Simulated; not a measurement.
Results of a calculation; reference values are marked as such.
Neutral rutherfordium inside a hard spherical wall (all orbitals vanish at R), configuration held at [Rn] 5f14 6d2 7s2 and not refilled when levels cross. Level of theory: scalar-relativistic Kohn-Sham, PBE, spin-polarised, spherical densities, point nucleus; open shells are filled with parallel spins first (spin-orbit coupling, left out, can overturn this in heavy ions) (a radial shooting solver on a logarithmic mesh with Libxc functionals). Eigenvalues in eV for spin up, with the zero of energy where the potential of the charges vanishes at infinity; a dash marks a level that is unbound or too diffuse for the functional's potential to be trusted. A positive occupied level is held by the wall or, in an anion where self-interaction has pushed it up, behind a barrier. The pressure on the wall is -dE/dV.

R (bohr)  E (hartree)  kinetic (hartree)    e(6p)    e(5f)   e(7s)   e(6d)  e(7p, empty)  e(7d, empty)  pressure (GPa)
free      -38524.8073          48611.139  -33.546  -17.383  -6.228  -2.484        -1.361             -               0
20        -38524.8073          48611.139  -33.546  -17.383  -6.228  -2.484        -1.360         0.683        < 0.0001
12        -38524.8072          48611.140  -33.525  -17.362  -6.214  -2.467        -1.295         1.880         0.00228
10        -38524.8063          48611.148  -33.449  -17.284  -6.162  -2.402        -1.125         2.998          0.0247
6         -38524.7360          48611.575  -31.562  -15.315  -4.541  -0.674         2.283        12.593            5.11
5         -38524.5878          48612.296  -29.576  -13.191  -2.172   1.410         6.670        21.398            23.6
2.5       -38517.0661          48644.118   -1.776   16.913  65.752  41.269        105.73        157.74            5700
1.5       -38438.6228          48928.924   164.54   137.33  462.26  262.89        577.28        691.21          268000

Time and hardware: 8 timed runs behind this needed 0.34 to 0.44 s of wall time each (median 0.41 s), on one thread (processor not recorded).
